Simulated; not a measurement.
Reactions of CH6O4Si, SMILES `CO[Si](O)(O)O`.

Calculated with an electronic-structure code (gas phase, PBE0-D4/def2-TZVP geometries, no zero-point term in ΔE). CCSD(T)/CBS is the MP2 limit (def2-TZVPP, def2-QZVPP) plus CCSD(T) − MP2 in def2-TZVPP, frozen cores. This one scheme is used for every species. DFT in def2-TZVPP. def2 core potentials past Kr. For Br, Cd outer-core shells are correlated without core-valence functions, which leaves a few kJ/mol of doubt a bond. Scalar relativity is left out up to krypton. Each species was taken in one conformer, which may not be the lowest.

```tsv
reaction	CCSD/CBS(def2) (kJ/mol)	PBE-D4 (kJ/mol)	CCSD(T)/CBS(def2) (kJ/mol)
`CO[Si](O)(O)O` + `O[SiH2]O` → `O[SiH2]O[Si](O)(O)O` + CH₃OH	-30	-26	-29
`CO[Si](O)(O)O` + H₂ → `O[SiH](O)O` + CH₃OH	91	86	94
`CO[Si](O)(O)O` + `O[SiH2]O[SiH2]Cl` → `O[SiH2]O[Si](O)(O)O` + `CO[SiH2]Cl`	-14	-15	-14
`CO[Si](O)(O)O` + `[OH][AlH2]` → `O[Si](O)(O)[O][AlH2]` + CH₃OH	-30	-24	-29
`CO[Si](O)(O)O` + `O[SiH2]S` → `O[SiH2]S[Si](O)(O)O` + CH₃OH	43	20	37
`CO[Si](O)(O)O` + `C[NH][AlH][NH2]` → `CO[Si](N)(O)O` + `C[NH][AlH][OH]`	-8	-9	-8
`CO[Si](O)(O)O` + `[SiH3][O][Cd][Br]` → `CO[Si](O)(O)O[SiH3]` + `[OH][Cd][Br]`	-6	-8	-6
`CO[Si](O)(O)O` + `C[NH][AlH][F]` → `C[N](C)[AlH][F]` + `O[Si](O)(O)O`	-36	-37	-37
`CO[Si](O)(O)O` + `N=C(O)O` → `COC(=N)O` + `O[Si](O)(O)O`	-24	-22	-25
`CO[Si](O)(O)O` + `C=C[Si](O)(O)O[SiH3]` → `C=C[Si](O)(O)O` + `CO[Si](O)(O)O[SiH3]`	-9	-8	-8
```

Largest T1 diagnostic: 0.014, for `[OH][Cd][Br]`.

Wall times of runs on species here (2 to 15 atoms): PBE-D4/def2-TZVPP single point (25 runs), 0.1 to 8.5 s each on 2 to 4 threads, plus one NVIDIA H100 GPU for 5 of the runs; PBE0-D4/def2-TZVP vibrational analysis (20 runs), 0.15 s to 6 min each on 2 to 4 threads. They ran on various AMD EPYC and Arm Neoverse processors (where recorded). Some hosts and some GPUs were shared with other jobs. The program was a development build.
